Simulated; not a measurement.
A set of 12 reactions (ligand exchange), with CCSD(T)/CBS values in kJ/mol:

```json
{"reaction": "`COB[SiH2][SiH3]` + NH₃ → `NB[SiH2][SiH3]` + CH₃OH", "ΔE": "3.3"}
{"reaction": "`[CH3][Ta]([NH2])(=[S])[Cl]` + NH₃ → `[NH2][Ta]([NH2])(=[S])[Cl]` + CH₄", "ΔE": "-104.5"}
{"reaction": "`N=C[SiH2][SeH]` + HBr → `[SeH][SiH2]Br` + `C=N`", "ΔE": "-103.5"}
{"reaction": "`O[SiH](S)[GeH3]` + `O=CO` → `O=C[O][GeH3]` + `O[SiH2]S`", "ΔE": "-26.3"}
{"reaction": "`CB(F)O[SiH3]` + CH₃OH → `COB(C)F` + `O[SiH3]`", "ΔE": "3.3"}
{"reaction": "`BCO[SiH3]` + `BNCC` → `BN(B)CC` + `CO[SiH3]`", "ΔE": "-101.0"}
{"reaction": "`PBSP` + `NCS` → `NCSP` + `PBS`", "ΔE": "-23.5"}
{"reaction": "`C[CH2][Zn][CH3]` + H–F → `C[CH2][Zn][F]` + CH₄", "ΔE": "-111.5"}
{"reaction": "`C[O][GeH]([F])[AlH2]` + CH₃OH → `C[O][GeH]([F])[O]C` + `[AlH3]`", "ΔE": "-21.6"}
{"reaction": "`O[SiH2]N[SiH](O)O` + `N=CF` → `O[SiH2]/N=C/F` + `N[SiH](O)O`", "ΔE": "18.7"}
{"reaction": "`N[SiH]([SiH3])CCl` + `FBN[SiH3]` → `FBN([SiH3])[SiH3]` + `N[SiH2]CCl`", "ΔE": "-50.8"}
{"reaction": "`[Cl][Mg][Br]` + NH₃ → `[NH2][Mg][Br]` + HCl", "ΔE": "139.7"}
```

Calculated with an electronic-structure code (gas phase, PBE0-D4/def2-TZVP geometries, no zero-point term in ΔE). CBS: MP2 limit from def2 TZ/QZ plus the TZ coupled-cluster correction, frozen cores. This one scheme is used for every species. DFT in def2-TZVPP. B3LYP here is the variant with VWN-RPA as its local correlation; programs differ in this. def2 core potentials past Kr. For Br, Ge, Mg, Se, Ta outer-core shells are correlated without core-valence functions, which leaves a few kJ/mol of doubt a bond. Scalar relativity is left out up to krypton. One conformer a species, not always the lowest.

**Question.** Give the mean, mean absolute and largest difference (level minus CCSD(T)/CBS, kJ/mol) for: PBE0-D4, B3LYP-D4, ωB97X-V, ωB97M-V, B2PLYP, r2SCAN, B3LYP, MP2/def2-TZVPP, SCS-MP2/def2-TZVPP, CCSD(T)/def2-TZVPP, MP2/def2-QZVPP, SCS-MP2/def2-QZVPP, HF/CBS(def2), MP2/CBS(def2). (Estimate.)

**Answer.** The calculation gave: 
| level | mean | mean absolute | largest |
| --- | --- | --- | --- |
| PBE0-D4 | 3.8 | 5.9 | 15.6 |
| B3LYP-D4 | -0.1 | 3.4 | -8.2 |
| ωB97X-V | -0.7 | 3.0 | -7.3 |
| ωB97M-V | -0.4 | 1.7 | 4.4 |
| B2PLYP | -2.1 | 2.8 | -7.9 |
| r2SCAN | -0.1 | 4.4 | -8.5 |
| B3LYP | -0.5 | 5.0 | -12.2 |
| MP2/def2-TZVPP | -3.0 | 4.2 | -11.0 |
| SCS-MP2/def2-TZVPP | -4.1 | 4.4 | -14.1 |
| CCSD(T)/def2-TZVPP | -0.6 | 2.4 | -6.4 |
| MP2/def2-QZVPP | -2.8 | 3.4 | -7.9 |
| SCS-MP2/def2-QZVPP | -3.9 | 4.2 | -12.3 |
| HF/CBS(def2) | -6.5 | 11.9 | -29.5 |
| MP2/CBS(def2) | -2.4 | 3.1 | -7.0 |

The largest T1 diagnostic in the set is 0.020, for `[NH2][Ta]([NH2])(=[S])[Cl]` (customary mark 0.02).

CCSD(T)/CBS is a level of theory with its own doubt, and the functionals carry their triple-zeta basis error, so these figures describe this set and don't rank the functionals.

Wall-clock times of runs on species here (2 to 14 atoms): PBE0-D4/def2-TZVPP single point (43 runs), 0.15 to 22 s each on 2 to 4 threads, plus one NVIDIA H100 GPU for 3 of the runs; B97M-V/def2-TZVPP single point (36 runs), 0.45 to 24 s each on 2 to 4 threads, plus one NVIDIA H100 GPU for one of the runs; MP2/def2-QZVPP single point (30 runs), 4.3 to 33 s each on 2 to 4 threads, plus one NVIDIA H100 GPU for 3 of the runs; PBE0-D4/def2-TZVP vibrational analysis (36 runs), 1.2 s to 3.3 min each on 2 to 4 threads, plus one NVIDIA H100 GPU for 2 of the runs. They ran on various AMD EPYC, Arm Neoverse and Intel Xeon processors (where recorded). Some hosts and some GPUs were shared, so the times are rough. The program was a development build.
